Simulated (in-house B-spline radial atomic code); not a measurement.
Atomic self-consistent-field run: the einsteinium ion Es⁸⁹⁺. Level of theory: scalar-relativistic (X2C) LDA VWN5, spin-polarised, spherical fractional occupations, Fermi nucleus of rms radius 5.85048 fm; calculated with an all-electron radial atomic-structure program (B-spline basis).

Command:
```bash
python run_scf.py task.json out
```
Settings (nuclear radius in fm, mass in u):
```
Z                99
configuration    [He] 2s2 2p6
hamiltonian      x2c
method           lda,vwn
spin_polarised   True
nucleus          fermi
rms_radius       5.85048
atomic_mass      252.08298
speed_of_light   137.035999084
```

Output (hartree, bohr):
```
 radial grid: 49 intervals, B-splines of order 8, outer radius 0.4459 bohr

 iter        energy (Eh)    residual
    1      -21495.083388    1.07e+01
    2      -21522.050417    5.31e-01
    3      -21522.095062    2.53e-01
    4      -21522.105199    1.20e-01
    5      -21522.108169    5.75e-03
    6      -21522.108176    2.89e-06
    7      -21522.108176    2.70e-09

 total energy                    -21522.10818
 kinetic                           29743.2384
 electron-nucleus                 -52290.2285
 Hartree                            1226.7551
 exchange-correlation               -201.8731

 orbital      occ     eigenvalue          <r>       <r^2>       <1/r>       r_max
 1s up      1.000     -5441.6330     0.011206 0.000184379      166.83    0.005951
 1s down    1.000     -5441.6330     0.011206 0.000184379      166.83    0.005951
 2s up      1.000     -1318.0675    0.0493958  0.00296284     41.0581     0.04244
 2s down    1.000     -1318.0675    0.0493958  0.00296284     41.0581     0.04244
 2p up      3.000     -1140.4697    0.0468807  0.00270629     27.8318     0.03615
 2p down    3.000     -1140.4697    0.0468807  0.00270629     27.8318     0.03615
```

Time taken, with all properties: 0.08 s on 1 thread of Arm Neoverse V2 (shared host).

One-electron X2C: radii and densities carry no picture-change correction, so inner-shell <1/r> comes out high (for 1s by about 2 % at Z = 33, 5 % at 54, 10 % at 75, 30 % at 118) and <r> low.
